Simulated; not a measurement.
All-electron atom: the mendelevium ion Md+ in [Rn] 5f13 7s1. Calculated with a radial shooting solver on a logarithmic mesh with Libxc functionals: scalar-relativistic Kohn-Sham, PBE, spin-polarised, spherical densities, finite nucleus; open shells are filled with parallel spins first (spin-orbit coupling, left out, can overturn this in heavy ions); Fermi nuclear charge, rms radius 5.89 fm (estimated from 0.836 A^(1/3) + 0.57 fm).

Radial electron density D(r) = 4 pi r^2 rho(r):

```
   r/bohr * D(r) (the largest magnitude, 204, reaches the edge; | marks zero)
 0.001509 |               *
 0.002078 |                    *
 0.002839 |                           *
  0.00391 |                                 *
 0.005384 |                                      *
 0.007415 |                                        *
  0.01013 |                                     *
  0.01395 |                                  *
  0.01921 |                                     *
  0.02625 |                                               *
  0.03614 |                                                      *
  0.04977 |                                                *
  0.06854 |                                           *
  0.09364 |                                                   *
    0.129 |                                               *
   0.1776 |                                  *
   0.2426 |                                       *
   0.3341 |                            *
   0.4601 |              *
   0.6336 |             *
   0.8657 |        *
    1.192 |    *
    1.642 | *
    2.243 |*
    3.089 *
    4.253 *
    5.858 *
    8.002 *
```

D(r) has 5 maxima, at r = 0.00701, 0.0367, 0.105, 0.251, 0.567 bohr, and minima at 0.0148, 0.0648, 0.182, 0.515 bohr, inside which lie 1.80, 10.66, 30.34, 63.60 electrons.

Cost: the calculation behind this needed 0.55 s of wall time on one thread (processor not recorded).
